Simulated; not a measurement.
# Molecular dynamics of C₂H₄ClFSi

Input file:

```yaml
crystal:
  periodic: [false, false, false]
  atoms:
    - { symbol: F, position_ang: [-1.287865, -1.397998, 1.036266] }
    - { symbol: C, position_ang: [-1.299744, -0.092516, 0.658898] }
    - { symbol: Cl, position_ang: [-2.863481, 0.749863, 1.167271] }
    - { symbol: C, position_ang: [-0.320384, 0.564083, -0.010474] }
    - { symbol: Si, position_ang: [1.277774, -0.224255, -0.552202] }
    - { symbol: H, position_ang: [-0.508595, 1.626906, -0.229272] }
    - { symbol: H, position_ang: [2.397749, 0.474194, 0.064421] }
    - { symbol: H, position_ang: [1.289695, -1.622352, -0.151875] }
    - { symbol: H, position_ang: [1.403352, -0.124124, -2.000135] }
basis:
  gaussian: { orbitals: STO-3G }
hamiltonian:
  xc: pbe
  dispersion: d4
md:
  timestep: 0.5
  n_steps: 600
  ensemble: nvt_nose_hoover
  temperature: 1000.0
  initial_velocities: maxwell_boltzmann
  seed: 41219
  nose_hoover: { tau: 300.0, chain_length: 5 }
  temperature_schedule:
    - { n_steps: 150, end_temperature: 1000.0 }
    - { n_steps: 450, end_temperature: 10.0 }
scf:
  lower_state_search: "off"
```

Command:

```bash
$ dft run input.yaml --threads 1 --pin off --max-ram 2048MiB --backend cpu --events-out ev --progress --plain --runs-dir out
```

It starts from a relaxed structure.

Output, in part (step lines, the closing report, with atoms numbered from 0):

```
md step     0: t =     0.00 fs  T =  1000.0 K (target 1000.0 K)  F+E_penalty+E_count = -24948.01162789 eV  E_kin = 0.904820 eV  conserved = -24947.10680790 eV  (13 SCF iters)
[... lines left out ...]
Total energy: -24947.59736538 eV, -916.8072930889 hartree
Atom 0 at    -1.453000    -1.570424     0.833383 Å, force     0.444094     2.380812     0.144120 eV/Å
Atom 1 at    -1.304308    -0.181232     0.698615 Å, force     0.511207     0.500195    -1.215917 eV/Å
Atom 2 at    -2.847853     0.823462     1.213328 Å, force     0.716257    -0.970322    -0.183511 eV/Å
Atom 3 at    -0.285843     0.569198     0.079698 Å, force    -1.254489    -2.283286     0.626977 eV/Å
Atom 4 at     1.359575    -0.170598    -0.534140 Å, force    -1.212218    -0.493397     1.385130 eV/Å
Atom 5 at    -0.590274     1.599821    -0.173248 Å, force     0.292601     0.104827     0.423986 eV/Å
Atom 6 at     1.531093     0.336148    -1.860631 Å, force     0.436540     0.235725    -0.552094 eV/Å
Atom 7 at     2.413467     0.226518     0.436121 Å, force    -0.293914    -0.230691    -0.661434 eV/Å
Atom 8 at     1.154381    -1.645261    -0.565974 Å, force     0.359922     0.756136     0.032742 eV/Å
Dipole moment:     0.513679    -0.196314    -0.215522 e Å
```

The steps, from the saved trajectory:

| time (fs) | T (K) | potential energy less start (eV) | conserved less start (meV/atom) |
| --- | --- | --- | --- |
| 0.0 | 1000 | 0.000 | 0.00 |
| 10.0 | 316 | 0.622 | 0.39 |
| 20.0 | 609 | 0.357 | 0.22 |
| 30.0 | 542 | 0.419 | 0.27 |
| 40.0 | 469 | 0.487 | 0.33 |
| 50.0 | 541 | 0.423 | 0.22 |
| 60.0 | 390 | 0.565 | 0.48 |
| 70.0 | 554 | 0.418 | 0.18 |
| 80.0 | 451 | 0.517 | 0.50 |
| 90.0 | 421 | 0.547 | 0.28 |
| 100.0 | 547 | 0.438 | 0.40 |
| 110.0 | 344 | 0.629 | 0.43 |
| 120.0 | 613 | 0.389 | 0.30 |
| 130.0 | 376 | 0.612 | 0.47 |
| 140.0 | 607 | 0.408 | 0.31 |
| 150.0 | 323 | 0.674 | 0.51 |
| 160.0 | 567 | 0.457 | 0.30 |
| 170.0 | 509 | 0.521 | 0.49 |
| 180.0 | 452 | 0.579 | 0.35 |
| 190.0 | 557 | 0.491 | 0.32 |
| 200.0 | 516 | 0.539 | 0.46 |
| 210.0 | 771 | 0.313 | 0.14 |
| 220.0 | 322 | 0.730 | 0.49 |
| 230.0 | 741 | 0.357 | 0.23 |
| 240.0 | 644 | 0.453 | 0.37 |
| 250.0 | 599 | 0.498 | 0.20 |
| 260.0 | 700 | 0.411 | 0.30 |
| 270.0 | 515 | 0.581 | 0.42 |
| 280.0 | 559 | 0.537 | 0.17 |
| 290.0 | 600 | 0.495 | 0.46 |
| 300.0 | 657 | 0.414 | 0.17 |

All steps were run. The conserved energy stayed within 0.62 meV per atom of its start (net change 0.17 meV per atom), so the integration is sound. The schedule's set-point averaged 340 K over the second half and the system 561 K, so it lags behind the ramp. A run of 0.3 ps of so small a system gives no equilibrium averages. Limits of this set-up: minimal basis.

The same pairs are bonded in the first frame and the last. Pairs count as bonded within 1.25 times the sum of covalent radii (0.12 Å more for H–H).

Last frame:

```xyz
9
Properties=species:S:1:pos:R:3
F -1.453 -1.570 0.833
C -1.304 -0.181 0.699
Cl -2.848 0.824 1.213
C -0.286 0.569 0.080
Si 1.360 -0.171 -0.534
H -0.590 1.600 -0.173
H 1.531 0.336 -1.861
H 2.413 0.227 0.436
H 1.154 -1.645 -0.566
```

The run took 8 min on 1 thread of Intel(R) Xeon(R) 6975P-C (Granite Rapids) (shared host), peak memory 0.1 GiB.
